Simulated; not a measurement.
Geometry optimisation, RHF/def2-SVP.

input.yaml

```yaml
crystal:
  periodic: [false, false, false]
  atoms:
    - { symbol: B, position_ang: [0.6182, 1.375, 0.9503] }
    - { symbol: C, position_ang: [0.118, -0.0788, 0.9403] }
    - { symbol: O, position_ang: [0.5754, -0.8559, 1.7274] }
    - { symbol: Sb, position_ang: [-1.2873, -0.742, -0.4475] }
    - { symbol: O, position_ang: [-0.1233, -0.4356, -2.0318] }
    - { symbol: H, position_ang: [1.3847, 1.8144, 1.7041] }
    - { symbol: H, position_ang: [0.1236, 2.1802, 0.1698] }
    - { symbol: H, position_ang: [-0.7786, -2.4037, -0.306] }
    - { symbol: H, position_ang: [-0.5421, -0.8999, -2.7235] }
basis:
  gaussian: { orbitals: def2-SVP }
hamiltonian:
  xc: hf
relax:
  f_tol: 0.015
  max_steps: 40
output:
  orbitals: {}
```

Command:

```bash
$ dft run input.yaml --threads 1 --pin off --max-ram 2048MiB --backend cpu --events-out ev --progress --plain --runs-dir out
```

Question: Where does it end, and by what steps?

Answer: The run ended unconverged. After 39 steps the energy has fallen by 1.914 eV; H6 moved furthest, 2.09 Å. Parted: C2–Sb4. Joined: B1–O5.

```tsv
step	energy less start (eV)	largest force component (eV/Å)	accepted
0	0.0000	2.883	yes
2	-0.3651	1.916	yes
4	-0.5503	0.461	yes
6	-0.6509	0.779	yes
8	-0.7776	0.431	yes
10	-0.8935	0.301	yes
12	-1.0778	1.199	yes
14	-1.4046	3.022	yes
16	-1.6118	1.952	yes
18	-1.8042	0.533	yes
20	-1.8530	1.609	yes
22	-1.8884	0.287	yes
24	-1.8931	0.101	yes
26	-1.8967	0.340	yes
28	-1.9023	0.069	yes
30	-1.9040	0.142	yes
32	-1.9065	0.040	yes
34	-1.9026	0.647	no
36	-1.9115	0.065	yes
38	-1.9140	0.066	yes
39	-1.9139	0.379	no
```

```xyz
9
Properties=species:S:1:pos:R:3
B 0.493 0.790 0.023
C -0.232 0.402 1.557
O -0.544 0.308 2.607
Sb -1.194 -1.985 -0.742
O -0.285 0.095 -0.989
H 1.607 0.368 0.217
H 0.386 1.996 0.009
H 0.368 -2.634 -0.952
H -0.510 0.613 -1.748
```

The run took 64 s on 1 thread of AMD EPYC 9R45 96-Core Processor (Zen 5), with other jobs on the host, peak memory 0.23 GiB.
